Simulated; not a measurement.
## Molecular dynamics of C3H9ClSSi

Input file:

```yaml
crystal:
  periodic: [false, false, false]
  atoms:
    - { symbol: C, position_ang: [-1.282087, -1.02016, -0.352197] }
    - { symbol: C, position_ang: [-0.077441, -0.45106, 0.458337] }
    - { symbol: C, position_ang: [1.261369, -1.10117, -0.007437] }
    - { symbol: Cl, position_ang: [-0.337922, -0.937485, 2.264886] }
    - { symbol: Si, position_ang: [-0.012426, 1.459128, 0.427997] }
    - { symbol: S, position_ang: [0.287487, 2.012456, -1.614984] }
    - { symbol: H, position_ang: [-1.309942, -2.124271, -0.288788] }
    - { symbol: H, position_ang: [-2.240169, -0.618715, 0.027013] }
    - { symbol: H, position_ang: [-1.175258, -0.730521, -1.416904] }
    - { symbol: H, position_ang: [1.202426, -2.20431, 0.051811] }
    - { symbol: H, position_ang: [1.459755, -0.81452, -1.059772] }
    - { symbol: H, position_ang: [2.107338, -0.757163, 0.616202] }
    - { symbol: H, position_ang: [-1.267076, 1.980642, 0.962869] }
    - { symbol: H, position_ang: [1.080064, 1.905639, 1.28773] }
    - { symbol: H, position_ang: [0.28198, 3.35091, -1.327362] }
basis:
  gaussian: { orbitals: STO-3G }
hamiltonian:
  xc: pbe
  dispersion: d4
md:
  timestep: 1.0
  n_steps: 181
  ensemble: nvt_langevin
  temperature: 700.0
  initial_velocities: maxwell_boltzmann
  seed: 65280
  friction: 0.01
```

Run as:

```bash
$ dft run input.yaml --threads 1 --pin off --max-ram 2048MiB --backend cpu --events-out ev --progress --plain --runs-dir out
```

It starts from a relaxed structure.

Output, in part (step lines, the closing report, with atoms numbered from 0):

```
md step     0: t =     0.00 fs  T =   653.3 K  F+E_penalty+E_count = -34089.39395316 eV  E_kin = 1.266748 eV  (22 SCF iters)
[... lines left out ...]
Total energy: -34088.18041121 eV, -1252.7175243134 hartree
Atom 0 at    -1.694534    -0.565020     0.127849 Å, force    -0.384965     1.545107    -1.103945 eV/Å
Atom 1 at    -0.206407    -0.528714     0.597323 Å, force     0.646733    -0.708151     2.024585 eV/Å
Atom 2 at     0.800753    -1.479468    -0.085316 Å, force    -4.396829    -0.284606    -0.528849 eV/Å
Atom 3 at    -0.018878    -1.094444     2.485292 Å, force    -0.566115     0.500263    -1.160951 eV/Å
Atom 4 at     0.425810     1.205576     0.545523 Å, force    -1.352152     1.365862     0.882896 eV/Å
Atom 5 at     0.595310     1.830319    -1.469520 Å, force     0.636080     0.259615    -0.995851 eV/Å
Atom 6 at    -2.115012    -1.579963     0.035644 Å, force    -0.068840    -0.134610     0.046485 eV/Å
Atom 7 at    -2.425668     0.136548     0.684943 Å, force     1.386620    -1.259342    -0.170721 eV/Å
Atom 8 at    -1.647951    -0.072908    -0.909130 Å, force    -0.267377    -0.974923     0.835881 eV/Å
Atom 9 at     1.715305    -1.605755     0.338603 Å, force     4.034097     0.671848     1.845415 eV/Å
Atom 10 at     0.382271    -2.436521     0.028906 Å, force    -1.072943    -2.526863     0.135186 eV/Å
Atom 11 at     0.836453    -1.362421    -1.132191 Å, force     0.444745     0.874386    -2.222725 eV/Å
Atom 12 at    -0.813871     1.871725     1.053915 Å, force     1.088804     0.207014     0.273655 eV/Å
Atom 13 at     1.644040     1.301107     1.375532 Å, force    -0.371091     0.334039    -0.491450 eV/Å
Atom 14 at    -0.468745     1.121409    -2.003680 Å, force     0.243233     0.130360     0.630387 eV/Å
Dipole moment:    -0.093549     0.082023    -0.477215 e Å
```

The steps, from the saved trajectory:

```
time (fs)  T (K)  potential energy less start (eV)
        0    653                             0.000
        6    366                             0.486
       12    311                             0.478
       18    381                             0.467
       24    349                             0.595
       30    417                             0.588
       36    342                             0.737
       42    338                             0.969
       48    481                             0.740
       54    358                             0.965
       60    516                             0.685
       66    533                             0.683
       72    453                             0.886
       78    582                             0.600
       84    511                             0.805
       90    483                             0.847
       96    451                             0.875
      102    559                             0.636
      108    629                             0.653
      114    588                             0.720
      120    454                             0.990
      126    512                             0.818
      132    643                             0.651
      138    566                             0.863
      144    600                             1.180
      150    604                             1.130
      156    647                             1.208
      162    888                             0.560
      168    668                             0.904
      174    703                             0.784
      180    624                             1.110
```

All steps were run. The mean temperature of the second half is 14 % below the set value. A run of 0.18 ps of so small a system gives no equilibrium averages. Limits of this set-up: minimal basis.

The same pairs are bonded in the first frame and the last. Pairs count as bonded within 1.25 times the sum of covalent radii (0.12 Å more for H–H).

Last frame:

```xyz
15
Properties=species:S:1:pos:R:3
C -1.694 -0.565 0.128
C -0.206 -0.529 0.597
C 0.801 -1.480 -0.085
Cl -0.019 -1.094 2.485
Si 0.426 1.206 0.545
S 0.595 1.830 -1.470
H -2.115 -1.580 0.036
H -2.426 0.137 0.685
H -1.648 -0.073 -0.909
H 1.715 -1.606 0.339
H 0.382 -2.437 0.029
H 0.837 -1.362 -1.132
H -0.814 1.872 1.054
H 1.644 1.301 1.375
H -0.469 1.121 -2.004
```

Time of the run: 13 min on 1 thread of Arm Neoverse V1 (shared host), peak memory 0.11 GiB.
